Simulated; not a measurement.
Au(PMe2H)Me (C3H10AuP), 15 atoms. Hardware: 4 threads of Arm Neoverse V1 on a shared host.

In the def2 sets Au takes a core potential; there is no spin–orbit coupling. Correlated methods freeze 8 core orbitals; core or outer-core shells of Au are correlated, in sets that lack core-valence functions.

How many basis functions does each of these runs have, and roughly what does it cost? PBE-D4/def2-SVP, charge 0 singlet, energy, from earlier orbitals; CAM-B3LYP-D4/def2-TZVP, charge 0 singlet, energy, from earlier orbitals; PBE0-D4/def2-TZVP, charge 0 singlet, energy, from earlier orbitals; B3LYP-D4/def2-TZVP, charge 0 singlet, energy, from earlier orbitals; r2SCAN-D4/def2-TZVP, charge 0 singlet, energy, from earlier orbitals; PBE-D4/def2-TZVP, charge 0 singlet, energy and forces, from earlier orbitals; MP2/def2-TZVP, charge 0 singlet, energy, from earlier orbitals; PBE-D4/def2-SVP, charge 0 singlet, energy with a search over starts; PBE0-D4/def2-SVP, charge 0 singlet, energy, from earlier orbitals; PBE0-D4/def2-SVP, charge 0 singlet, relaxation, 8 steps; PBE-QIDH/def2-TZVP, charge 0 singlet, energy, from earlier orbitals; CCSD(T)/def2-SVP, charge 0 singlet, energy, from earlier orbitals.

Other jobs shared the machine, so times can vary by a factor of up to 3. A dash marks memory too small to be measured apart from the calling script's.

```json
{"run": "PBE-D4/def2-SVP, charge 0 singlet, energy, from earlier orbitals", "functions": "142", "fitting or Cholesky vectors": "1581", "wall time": "1.4 s", "peak host memory (GiB)": "–"}
{"run": "PBE0-D4/def2-SVP, charge 0 singlet, energy, from earlier orbitals", "functions": "142", "fitting or Cholesky vectors": "1628", "wall time": "1.9 s", "peak host memory (GiB)": "–"}
{"run": "PBE-D4/def2-SVP, charge 0 singlet, energy with a search over starts", "functions": "142", "fitting or Cholesky vectors": "1581", "wall time": "2 s", "peak host memory (GiB)": "–"}
{"run": "PBE-D4/def2-TZVP, charge 0 singlet, energy and forces, from earlier orbitals", "functions": "230", "fitting or Cholesky vectors": "1608", "wall time": "3.2 s", "peak host memory (GiB)": "–"}
{"run": "MP2/def2-TZVP, charge 0 singlet, energy, from earlier orbitals", "functions": "230", "fitting or Cholesky vectors": "1678", "wall time": "3.4 s", "peak host memory (GiB)": "0.56"}
{"run": "B3LYP-D4/def2-TZVP, charge 0 singlet, energy, from earlier orbitals", "functions": "230", "fitting or Cholesky vectors": "1652", "wall time": "3.6 s", "peak host memory (GiB)": "0.67"}
{"run": "PBE0-D4/def2-TZVP, charge 0 singlet, energy, from earlier orbitals", "functions": "230", "fitting or Cholesky vectors": "1673", "wall time": "3.9 s", "peak host memory (GiB)": "0.67"}
{"run": "CAM-B3LYP-D4/def2-TZVP, charge 0 singlet, energy, from earlier orbitals", "functions": "230", "fitting or Cholesky vectors": "1641", "wall time": "4.3 s", "peak host memory (GiB)": "0.75"}
{"run": "r2SCAN-D4/def2-TZVP, charge 0 singlet, energy, from earlier orbitals", "functions": "230", "fitting or Cholesky vectors": "1608", "wall time": "5.5 s", "peak host memory (GiB)": "–"}
{"run": "PBE-QIDH/def2-TZVP, charge 0 singlet, energy, from earlier orbitals", "functions": "230", "fitting or Cholesky vectors": "1678", "wall time": "7 s", "peak host memory (GiB)": "0.6"}
{"run": "PBE0-D4/def2-SVP, charge 0 singlet, relaxation, 8 steps", "functions": "142", "fitting or Cholesky vectors": "1583", "wall time": "20 s", "peak host memory (GiB)": "–"}
{"run": "CCSD(T)/def2-SVP, charge 0 singlet, energy, from earlier orbitals", "functions": "142", "fitting or Cholesky vectors": "1449", "wall time": "39 s", "peak host memory (GiB)": "1.3"}
```
